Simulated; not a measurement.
Species: Cm. Configuration: [Rn] 5f7 6d1 7s2. All-electron calculation, Dirac Kohn-Sham, PBE, spin-unpolarised, spherical densities, point nucleus; open shells are shared between the two j in proportion to 2j + 1; speed of light set to 171.295 atomic units (1.25 times the physical value, a model run). Program: a radial shooting solver on a logarithmic mesh with Libxc functionals. Some entries of the table are withheld. Estimate them.

orbital  occ.  eigenvalue (eV)  <r^2> (bohr^2)  r(max) (bohr)
1s1/2       2        -120380.3       0.0002689       0.008674
2s1/2       2        -22102.02        0.004001        0.04975
2p1/2       2        -21371.05        0.002820        0.03664
2p3/2       4        -18762.46        0.003556        0.04228
3s1/2       2        -5658.207         0.02507         0.1379
3p1/2       2        -5314.274         0.02260         0.1281
3p3/2       4        -4710.989         0.02635         0.1392
3d3/2       4        -4132.417         0.01973         0.1073
3d5/2       6        -3994.250         0.02075         0.1104
4s1/2       2        -1471.718          0.1134         0.3031
4p1/2       2        -1312.970          0.1129         0.2990
4p3/2       4        -1153.025          0.1291         0.3202
4d3/2       4        -884.5225          0.1269         0.3071
4d5/2       6        -850.9378          0.1321         0.3135
4f5/2       6        -489.9962          0.1221            (1)
4f7/2       8        -480.5551          0.1245            (2)
5s1/2       2        -330.4551          0.4713         0.6198
5p1/2       2        -267.0232          0.5085         0.6357
5p3/2       4        -227.2895          0.5824         0.6787
5d3/2       4        -127.0781          0.7161         0.7239
5d5/2       6        -120.1437          0.7475         0.7384
6s1/2       2         -48.1158           2.314          1.314
6p1/2       2              (3)           2.924          1.431
6p3/2       4              (4)           3.510          1.552
5f5/2       3         -10.1378           1.675         0.8946
5f7/2       4          -9.1691           1.746         0.9056
7s1/2       2              (5)           19.21          3.515
6d3/2     0.4          -2.8502           10.61          2.147
6d5/2     0.6          -2.4526           11.83          2.232

Answer. 
(1) 4f5/2 r(max) (bohr): 0.2638
(2) 4f7/2 r(max) (bohr): 0.2666
(3) 6p1/2 eigenvalue (eV): -29.8689
(4) 6p3/2 eigenvalue (eV): -23.5989
(5) 7s1/2 eigenvalue (eV): -4.0468

The calculation behind this took 0.26 s of wall time on one thread (processor not recorded).
